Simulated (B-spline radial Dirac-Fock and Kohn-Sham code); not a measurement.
**Core and valence levels of Bk²⁺**

System: the Bk²⁺ ion in the configuration [Rn] 5f9, inside a Watson sphere of charge -2 and radius 1.8 Å (a model of the Madelung potential; inside it an electron's potential energy is raised by 16.0 eV); nuclear rms radius 5.8153 fm (A = 247).

Input of the calculation (task.json; shells as n, l, electrons):

```json
{"items": [{
  "Z": 97,
  "q": 2,
  "cfg": [[1, 0, 2], [2, 0, 2], [2, 1, 6], [3, 0, 2], [3, 1, 6], [3, 2, 10], [4, 0, 2], [4, 1, 6], [4, 2, 10], [4, 3, 14], [5, 0, 2], [5, 1, 6], [5, 2, 10], [5, 3, 9], [6, 0, 2], [6, 1, 6]],
  "A": 247,
  "rrms": 5.8153,
  "watson": [-2, 1.8],
  "do": ["binding"]
}]}
```

Launch: `python xray_run.py task.json out`

Calculated with a B-spline atomic structure program, using Dirac-Fock (average of configuration) total-energy differences with a finite nucleus, the Breit interaction including its frequency dependence, and self-energy and vacuum-polarisation corrections. Electron correlation is not included. Energies are counted from the vacuum level.

All terms are in eV, carry their sign (relaxation lowers the binding energy) and add up to the binding energy; ⟨r⟩ is the mean radius of the orbital in the initial state.

```
  subshell  −ε (Koopmans)  relaxation    Gaunt  retardation      QED  binding energy  ⟨r⟩ (bohr)
    K (1s)       132552.5     -111.58  -640.72        62.34  -309.88        131552.7       0.013
   L1 (2s)        25464.1      -67.66   -80.21         6.37   -53.13         25269.5       0.052
L2 (2p1/2)        24575.5      -73.88  -134.57        12.24    -5.60         24373.6       0.042
L3 (2p3/2)        19573.9      -66.69   -82.73        20.32    -7.27         19437.6       0.053
   M1 (3s)         6624.0      -39.65   -16.29         1.33   -12.48          6556.9       0.136
M2 (3p1/2)         6218.8      -41.40   -27.13         1.98    -1.71          6150.5       0.127
M3 (3p3/2)         5039.4      -37.41   -16.16         4.19    -2.01          4988.0       0.147
M4 (3d3/2)         4409.6      -41.34   -12.10         1.21     0.82          4358.2       0.126
M5 (3d5/2)         4179.5      -40.06    -8.54         1.32     0.26          4132.5       0.132
   N1 (4s)         1784.9      -19.92    -3.88         0.32    -3.39          1758.0       0.293
N2 (4p1/2)         1597.9      -20.15    -6.54         0.45    -0.39          1571.3       0.291
N3 (4p3/2)         1278.5      -18.03    -3.51         1.03    -0.49          1257.5       0.328
N4 (4d3/2)          982.6      -18.43    -2.09         0.17     0.24           962.5       0.322
N5 (4d5/2)          924.6      -17.83    -1.22         0.21     0.10           905.9       0.333
N6 (4f5/2)          534.5      -18.93    -0.04        -0.10     0.23           515.7       0.318
N7 (4f7/2)          519.0      -18.59     0.36        -0.09     0.17           500.8       0.324
   O1 (5s)          418.8       -9.05    -0.91         0.07    -0.87           408.0       0.606
O2 (5p1/2)          341.1       -8.69    -1.48         0.09    -0.08           330.9       0.627
O3 (5p3/2)          261.4       -7.41    -0.71         0.23    -0.10           253.5       0.704
O4 (5d3/2)          144.9       -6.44    -0.28         0.02     0.06           138.3       0.778
O5 (5d5/2)          132.7       -6.03    -0.10         0.03     0.03           126.6       0.806
 O6,7 (5f)           8.09       -3.11     0.11        -0.02     0.03            5.10       1.229
   P1 (6s)          63.18       -1.94    -0.17         0.01    -0.18           60.90       1.355
P2 (6p1/2)          38.14       -1.61    -0.24         0.01    -0.01           36.29       1.496
P3 (6p3/2)          24.60       -1.02    -0.10         0.03    -0.01           23.51       1.751
```

For the deepest level, K (1s), the Breit terms make up -0.440 % of the binding energy, QED -0.236 % and orbital relaxation -0.085 %.

Spin-orbit splittings: 2p 4936.1 eV, 3p 1162.5 eV, 3d 225.7 eV, 4p 313.8 eV, 4d 56.60 eV, 4f 14.89 eV, 5p 77.47 eV, 5d 11.68 eV.
